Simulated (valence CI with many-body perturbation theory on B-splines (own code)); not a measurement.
## Bk⁷³⁺: magnetic and hyperfine properties of the levels

Calculated by configuration interaction combined with many-body perturbation theory (CI+MBPT): six valence electrons over a frozen Dirac-Fock core [Ar], radial functions for each j: 7 s, 7 p, 8 d, 6 f, 4 g, 1 h, with the one-electron correlation potential Σ1, the two-electron term Σ2, the three-electron term Σ3, Breit, model QED; selected CI, second order for the rest (own B-spline code, finite nucleus).

No measured spectrum was set against this ion. As an estimate, large intervals hold to a few tenths of a per cent, small ones and those within an open d or f shell to about a per cent. Among the levels kept, up to 1200 cm⁻¹ of a level comes from second order outside the variational space, and about a tenth of that is noise between levels of different J, which matters for small intervals. The list stops below the first excitations out of the core. Only levels of the ground parity were solved; by the run's estimate the other parity begins above the list, which can be wrong where configurations are misplaced.

A/g_I is the dipole constant over the nuclear g factor μ/I (μ in nuclear magnetons, uniformly magnetised nucleus), B/Q the quadrupole constant per barn. Both hold the static response of the core; the bare values leave it out. Large factors of s and p1/2 electrons are usually good to 5 to 10 %; those of open d and f shells near neutrality can be off by tens of per cent, and small factors of p3/2, d and f electrons come from cancelling terms and can be off by a factor of two or in sign, in half-filled shells by more. B is blank for J = 1/2, where it vanishes, and for nearly pure S terms. Energies count from the lowest level. Levels with J = 0 are left out.

Levels are named by their leading jj configuration (3d3/2^4 stands for four electrons in 3d with j = 3/2), which in mixed levels can hold well under half, so a name can repeat and another be missing. Letters in brackets count levels of one name in rising energy.

| Level | E (eV) | g | A/g_I (MHz) | A/g_I bare | B/Q (MHz/b) | B/Q bare |
| --- | --- | --- | --- | --- | --- | --- |
| (3d3/2^4 3d5/2^2) J=4 | 0.00 | 1.197 | 99300 | 102000 | 175000 | 175000 |
| (3d3/2^4 3d5/2^2) J=2 | 12.48 | 1.209 | 98100 | 101000 | -117000 | -117000 |
| (3d3/2^3 3d5/2^3) J=4 [a] | 243.27 | 1.175 | 103000 | 105000 | 167000 | 168000 |
| (3d3/2^3 3d5/2^3) J=3 [a] | 243.71 | 1.288 | 61900 | 64900 | -6300 | -6720 |
| (3d3/2^3 3d5/2^3) J=1 [a] | 251.36 | 1.190 | 111000 | 114000 | -62100 | -61800 |
| (3d3/2^3 3d5/2^3) J=6 | 252.14 | 1.083 | 145000 | 146000 | -200000 | -200000 |
| (3d3/2^3 3d5/2^3) J=5 | 253.20 | 1.117 | 128000 | 129000 | 100000 | 101000 |
| (3d3/2^3 3d5/2^3) J=2 [a] | 265.24 | 0.999 | 174000 | 175000 | -126000 | -126000 |
| (3d3/2^3 3d5/2^3) J=3 [b] | 267.12 | 1.061 | 153000 | 154000 | -1860 | -2600 |
| (3d3/2^3 3d5/2^3) J=4 [b] | 287.45 | 1.041 | 161000 | 163000 | -176000 | -177000 |
| (3d3/2^3 3d5/2^3) J=1 [b] | 290.33 | 1.281 | 46300 | 49100 | 129000 | 129000 |
| (3d3/2^3 3d5/2^3) J=3 [c] | 290.39 | 1.045 | 160000 | 161000 | -209000 | -209000 |
| (3d3/2^3 3d5/2^3) J=2 [b] | 291.11 | 1.106 | 133000 | 135000 | 262000 | 263000 |

Time and hardware: the run behind this took 4.4 min (wall time) on one thread of Arm Neoverse N1. The host was shared, so the time is rough.
